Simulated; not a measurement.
Exchange energies: the exact (Fock) value of the Kohn-Sham orbitals and density-functional approximations, in hartree. Species: Cr [Ar] 3d5 4s1; O4+ [He] 2s2; Bh [Rn] 5f14 6d5 7s2; Og [Rn] 5f14 6d10 7s2 7p6; Mg [Ne] 3s2. Calculated with a radial shooting solver on a logarithmic mesh with Libxc functionals: non-relativistic Kohn-Sham, PBE, spin-polarised, spherical densities, point nucleus. Every spin shell is full or empty, so the densities are truly spherical. Functionals are evaluated on that one density, not self-consistently.

functional        Cr       O4+        Bh        Og        Mg
exact       -47.6304  -5.94578  -553.071  -645.760  -15.9554
LDA          -44.570   -5.1912   -534.66   -624.95   -14.595
B88          -47.793   -5.9379   -553.32   -645.83   -15.982
PBE          -47.550   -5.8905   -551.24   -643.45   -15.896
RPBE         -47.734   -5.9814   -551.74   -643.98   -16.005
PW91         -47.758   -5.9098   -553.24   -645.73   -15.961
OPTX         -47.957   -5.9455   -565.38   -660.53   -15.968
WC           -47.178   -5.7691   -550.02   -642.14   -15.700
AM05         -44.896   -5.3500   -535.48   -625.82   -14.786
SOGGA        -46.328   -5.6274   -544.20   -635.59   -15.376
B86b         -47.815   -5.9415   -552.91   -645.32   -16.002
G96          -47.875   -5.9393   -555.68   -648.64   -15.985
APBE         -48.024   -5.9833   -554.08   -646.63   -16.092
SCAN         -47.874   -5.9243   -552.91   -645.20   -16.012
TASK         -46.383   -5.7691   -544.08   -635.39   -15.490
MVS          -47.683   -5.9086   -553.18   -645.62   -15.939

Timing: 5 timed runs behind this took 0.13 to 0.55 s of wall time each (median 0.25 s), on one thread (processor not recorded).
